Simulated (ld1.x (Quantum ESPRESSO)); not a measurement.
# revPBE TM dataset for krypton (Kr), scalar-relativistic all-electron reference.

Input for ld1.x (Quantum ESPRESSO) 7.5:

```
&input
   title='Kr', zed=36., rel=1, dft='REVPBE', iswitch=3,
   config='[Kr] 4f-2',
   nld=4, rlderiv=0.80, eminld=-21.0, emaxld=5.0, deld=0.1
 /
 &inputp
   pseudotype=2, tm=.true., lloc=-1, rcloc=0.65,
   nlcc=.false.,
   file_pseudopw='Kr.UPF', file_wfcaegen='ae.wfc', file_wfcncgen='nc.wfc', file_beta='beta', file_chi='chi'
 /
4
3S  1  0   2.00   0.00  0.60  0.60  0.0
3P  2  1   6.00   0.00  0.60  0.60  0.0
3D  3  2  10.00   0.00  0.60  0.60  0.0
4F  4  3  -2.00   0.05  0.70  0.70  0.0
 &test
   configts(1)='3s2 3p6 3d10 4s2 4p6'
 /
```

Command:

```bash
ld1.x < Kr.in > Kr.out
```

Output (shortened: banner, matrices, multipoles, cross overlaps and the repeated all-electron block are left out):

```
Program LD1 v.7.5
     --------------------------- All-electron run ----------------------------

     Kr
     scalar relativistic calculation

     atomic number is 36.00
     dft =REVPBE   lsd =0 sic =0 latt =0  beta=0.20 tr2=1.0E-14
     Exchange-correlation= REVPBE
                           (   1   4   4   4   0   0   0)
     mesh =1217 r(mesh) = 101.13751 a.u. xmin = -7.00 dx = 0.01250
     1 Ry =  13.60569312 eV, c = 137.03599908

     n l     nl                  e(Ry)          e(Ha)          e(eV)
     1 0     1S 1( 2.00)     -1040.6996      -520.3498    -14159.4399
     2 0     2S 1( 2.00)      -137.0435       -68.5218     -1864.5721
     2 1     2P 1( 6.00)      -121.1487       -60.5744     -1648.3124
     3 0     3S 1( 2.00)       -19.4053        -9.7027      -264.0229
     3 1     3P 1( 6.00)       -14.3446        -7.1723      -195.1685
     4 0     4S 1( 2.00)        -1.6899        -0.8450       -22.9923
     4 1     4P 1( 6.00)        -0.6766        -0.3383        -9.2063
     3 2     3D 1(10.00)        -5.9775        -2.9888       -81.3285

     final scf error:  7.0E-15 reached in  40 iterations

     Etot =   -5580.890990 Ry,   -2790.445495 Ha,  -75931.890168 eV

     Ekin =    5708.589375 Ry,    2854.294688 Ha,   77669.315204 eV
     Encl =  -13460.529228 Ry,   -6730.264614 Ha, -183139.829947 eV
     Eh   =    2364.365570 Ry,    1182.182785 Ha,   32168.832378 eV
     Exc  =    -193.316708 Ry,     -96.658354 Ha,   -2630.207802 eV

     normalization and overlap integrals

     s(1S/1S) =  1.000000  <r> =   0.0415  <r2> =    0.0023  r(max) =   0.0271
     s(2S/2S) =  1.000000  <r> =   0.1835  <r2> =    0.0397  r(max) =   0.1540
     s(2P/2P) =  1.000000  <r> =   0.1601  <r2> =    0.0314  r(max) =   0.1229
     s(3S/3S) =  1.000000  <r> =   0.5302  <r2> =    0.3231  r(max) =   0.4684
     s(3P/3P) =  1.000000  <r> =   0.5405  <r2> =    0.3418  r(max) =   0.4625
     s(4S/4S) =  1.000000  <r> =   1.5734  <r2> =    2.8381  r(max) =   1.3384
     s(4P/4P) =  1.000000  <r> =   1.9446  <r2> =    4.4560  r(max) =   1.5550
     s(3D/3D) =  1.000000  <r> =   0.5557  <r2> =    0.3807  r(max) =   0.4133

     ------------------------ End of All-electron run ------------------------

     --------------------- Generating NC pseudopotential ---------------------

      Generating local potential from pseudized AE potential:
      Matching radius rcloc =   0.6500

      Local pseudo, rcloc= 0.648 Estimated cut-off energy=    57.92 Ry

      Wfc   3S  rcut= 0.601  Using Troullier-Martins method

      Wfc   3P  rcut= 0.601  Using Troullier-Martins method

      Wfc   3D  rcut= 0.601  Using Troullier-Martins method

      Wfc   4F  rcut= 0.699  Using Troullier-Martins method

     ------------------- End of pseudopotential generation -------------------

     Computing logarithmic derivative in   0.79672
     Computing logarithmic derivative in   0.79672
     Computing the partial wave expansion
     R is outside the sphere for l=    0 j= 0.00
     R is outside the sphere for l=    1 j= 0.00
     R is outside the sphere for l=    2 j= 0.00
     R is outside the sphere for l=    3 j= 0.00

     ---------------------- Testing the pseudopotential ----------------------

     Kr
     scalar relativistic calculation

     atomic number is 36.00   valence charge is 26.00
     dft =REVPBE   lsd =0 sic =0 latt =0  beta=0.20 tr2=1.0E-14
     mesh =1217 r(mesh) = 101.13751 xmin = -7.00 dx = 0.01250

     n l     nl             e AE (Ry)        e PS (Ry)    De AE-PS (Ry)
     1 0     3S   1( 2.00)      -19.40533      -19.40605        0.00072
     2 1     3P   1( 6.00)      -14.34462      -14.34528        0.00066
     3 2     3D   1(10.00)       -5.97753       -5.97765        0.00012
     2 0     4S   1( 2.00)       -1.68990       -1.72951        0.03961  !
     3 1     4P   1( 6.00)       -0.67665       -0.68003        0.00339

     eps = 5.4E-15  iter = 23

     Etot =   -5580.890990 Ry,   -2790.445495 Ha,  -75931.890168 eV
     Etotps =  -924.480840 Ry,    -462.240420 Ha,  -12578.202602 eV

     Ekin =     601.896834 Ry,     300.948417 Ha,    8189.223619 eV
     Encl =   -2126.023367 Ry,   -1063.011683 Ha,  -28926.021499 eV
     Ehrt =     752.503176 Ry,     376.251588 Ha,   10238.327284 eV
     Ecxc =     -66.553198 Ry,     -33.276599 Ha,    -905.502390 eV
     Epseu=     -86.304285 Ry,     -43.152142 Ha,   -1174.229616 eV

     ---------------------- End of pseudopotential test ----------------------
```

Generation and configuration tests took about 4.4 s on one core of a shared server CPU.

Transferability test of the new file with ld1.x, input:

```
&input
   title='Kr', zed=36., rel=1, dft='REVPBE', iswitch=2,
   config='[Kr] 4f-2'
 /
 &test
   file_pseudo='Kr.UPF', nconf=8,
   configts(1)='3s2 3p6 3d10 4s2 4p6',
   configts(2)='3s2 3p6 3d10 4s2 4p5',
   configts(3)='3s2 3p6 3d10 4s2 4p4',
   configts(4)='3s2 3p6 3d10 4s2 4p3',
   configts(5)='3s2 3p5 3d10 4s2 4p6',
   configts(6)='3s2 3p6 3d10 4s2 4p2',
   configts(7)='3s2 3p6 3d9 4s2 4p6',
   configts(8)='3s2 3p6 3d10 4s2 4p5.5'
 /
```

```bash
ld1.x < Kr.test.in > Kr.test.out
```

Pseudopotential blocks of its output, shortened (energy terms left out):

```
     ---------------------- Testing the pseudopotential ----------------------

     n l     nl             e AE (Ry)        e PS (Ry)    De AE-PS (Ry)
     1 0     3S   1( 2.00)      -19.40533      -19.40605        0.00072
     2 1     3P   1( 6.00)      -14.34462      -14.34528        0.00066
     3 2     3D   1(10.00)       -5.97753       -5.97765        0.00012
     2 0     4S   1( 2.00)       -1.68990       -1.72951        0.03961  !
     3 1     4P   1( 6.00)       -0.67665       -0.68003        0.00339

     eps = 5.4E-15  iter = 23

     Etot =   -5580.890990 Ry,   -2790.445495 Ha,  -75931.890168 eV
     Etotps =  -924.480840 Ry,    -462.240420 Ha,  -12578.202603 eV

     ---------------------- End of pseudopotential test ----------------------

          ---------------------- Testing the pseudopotential ----------------------

     n l     nl             e AE (Ry)        e PS (Ry)    De AE-PS (Ry)
     1 0     3S   1( 2.00)      -20.28143      -20.28423        0.00280
     2 1     3P   1( 6.00)      -15.22056      -15.22325        0.00269
     3 2     3D   1(10.00)       -6.85257       -6.85488        0.00231
     2 0     4S   1( 2.00)       -2.49402       -2.53764        0.04362  !
     3 1     4P   1( 5.00)       -1.43417       -1.43949        0.00532  !

     eps = 2.2E-15  iter = 17

     Etot =   -5579.843561 Ry,   -2789.921780 Ha,  -75917.639161 eV
     Etotps =  -923.428855 Ry,    -461.714427 Ha,  -12563.889618 eV
     dEtot_ae =       1.047430 Ry
     dEtot_ps =       1.051985 Ry,   Delta E=      -0.004555 Ry

     ---------------------- End of pseudopotential test ----------------------

          ---------------------- Testing the pseudopotential ----------------------

     n l     nl             e AE (Ry)        e PS (Ry)    De AE-PS (Ry)
     1 0     3S   1( 2.00)      -21.27832      -21.28307        0.00475
     2 1     3P   1( 6.00)      -16.21709      -16.22163        0.00454
     3 2     3D   1(10.00)       -7.84737       -7.85187        0.00450
     2 0     4S   1( 2.00)       -3.38321       -3.43145        0.04824  !
     3 1     4P   1( 4.00)       -2.27424       -2.28150        0.00726  !

     eps = 3.1E-16  iter = 17

     Etot =   -5577.995783 Ry,   -2788.997892 Ha,  -75892.498869 eV
     Etotps =  -921.574441 Ry,    -460.787221 Ha,  -12538.659039 eV
     dEtot_ae =       2.895207 Ry
     dEtot_ps =       2.906398 Ry,   Delta E=      -0.011191 Ry

     ---------------------- End of pseudopotential test ----------------------

          ---------------------- Testing the pseudopotential ----------------------

     n l     nl             e AE (Ry)        e PS (Ry)    De AE-PS (Ry)
     1 0     3S   1( 2.00)      -22.37810      -22.38466        0.00655  !
     2 1     3P   1( 6.00)      -17.31627      -17.32245        0.00618  !
     3 2     3D   1(10.00)       -8.94391       -8.95058        0.00667  !
     2 0     4S   1( 2.00)       -4.34006       -4.39347        0.05341  !
     3 1     4P   1( 3.00)       -3.18092       -3.19007        0.00915  !

     eps = 9.7E-15  iter = 15

     Etot =   -5575.273717 Ry,   -2787.636858 Ha,  -75855.463269 eV
     Etotps =  -918.843678 Ry,    -459.421839 Ha,  -12501.505106 eV
     dEtot_ae =       5.617273 Ry
     dEtot_ps =       5.637162 Ry,   Delta E=      -0.019889 Ry

     ---------------------- End of pseudopotential test ----------------------

          ---------------------- Testing the pseudopotential ----------------------

     n l     nl             e AE (Ry)        e PS (Ry)    De AE-PS (Ry)
     1 0     3S   1( 2.00)      -21.31113      -21.30263       -0.00850  !
     2 1     3P   1( 5.00)      -16.23713      -16.22596       -0.01117  !
     3 2     3D   1(10.00)       -7.84863       -7.84475       -0.00389
     2 0     4S   1( 2.00)       -2.69633       -2.74924        0.05291  !
     3 1     4P   1( 6.00)       -1.57083       -1.57602        0.00519  !

     eps = 9.7E-15  iter = 17

     Etot =   -5565.623975 Ry,   -2782.811988 Ha,  -75724.171847 eV
     Etotps =  -909.211602 Ry,    -454.605801 Ha,  -12370.454044 eV
     dEtot_ae =      15.267015 Ry
     dEtot_ps =      15.269237 Ry,   Delta E=      -0.002222 Ry

     ---------------------- End of pseudopotential test ----------------------

          ---------------------- Testing the pseudopotential ----------------------

     n l     nl             e AE (Ry)        e PS (Ry)    De AE-PS (Ry)
     1 0     3S   1( 2.00)      -23.56931      -23.57750        0.00820  !
     2 1     3P   1( 6.00)      -18.50659      -18.51419        0.00760  !
     3 2     3D   1(10.00)      -10.13062      -10.13945        0.00883  !
     2 0     4S   1( 2.00)       -5.35267       -5.41179        0.05912  !
     3 1     4P   1( 2.00)       -4.14293       -4.15388        0.01095  !

     eps = 3.1E-15  iter = 17

     Etot =   -5571.616612 Ry,   -2785.808306 Ha,  -75805.705822 eV
     Etotps =  -915.175867 Ry,    -457.587934 Ha,  -12451.602004 eV
     dEtot_ae =       9.274378 Ry
     dEtot_ps =       9.304972 Ry,   Delta E=      -0.030594 Ry

     ---------------------- End of pseudopotential test ----------------------

          ---------------------- Testing the pseudopotential ----------------------

     n l     nl             e AE (Ry)        e PS (Ry)    De AE-PS (Ry)
     1 0     3S   1( 2.00)      -21.29865      -21.29496       -0.00369
     2 1     3P   1( 6.00)      -16.22210      -16.21827       -0.00383
     3 2     3D   1( 9.00)       -7.85392       -7.84328       -0.01064  !
     2 0     4S   1( 2.00)       -2.69392       -2.74743        0.05351  !
     3 1     4P   1( 6.00)       -1.56983       -1.57527        0.00543  !

     eps = 3.1E-15  iter = 19

     Etot =   -5573.997264 Ry,   -2786.998632 Ha,  -75838.096247 eV
     Etotps =  -917.589720 Ry,    -458.794860 Ha,  -12484.444144 eV
     dEtot_ae =       6.893726 Ry
     dEtot_ps =       6.891120 Ry,   Delta E=       0.002606 Ry

     ---------------------- End of pseudopotential test ----------------------

          ---------------------- Testing the pseudopotential ----------------------

     n l     nl             e AE (Ry)        e PS (Ry)    De AE-PS (Ry)
     1 0     3S   1( 2.00)      -19.82672      -19.82849        0.00177
     2 1     3P   1( 6.00)      -14.76595      -14.76765        0.00170
     3 2     3D   1(10.00)       -6.39851       -6.39973        0.00121
     2 0     4S   1( 2.00)       -2.07983       -2.12135        0.04153  !
     3 1     4P   1( 5.50)       -1.04373       -1.04809        0.00435

     eps = 8.8E-15  iter = 18

     Etot =   -5580.462021 Ry,   -2790.231011 Ha,  -75926.053743 eV
     Etotps =  -924.049850 Ry,    -462.024925 Ha,  -12572.338683 eV
     dEtot_ae =       0.428969 Ry
     dEtot_ps =       0.430990 Ry,   Delta E=      -0.002021 Ry

     ---------------------- End of pseudopotential test ----------------------
```
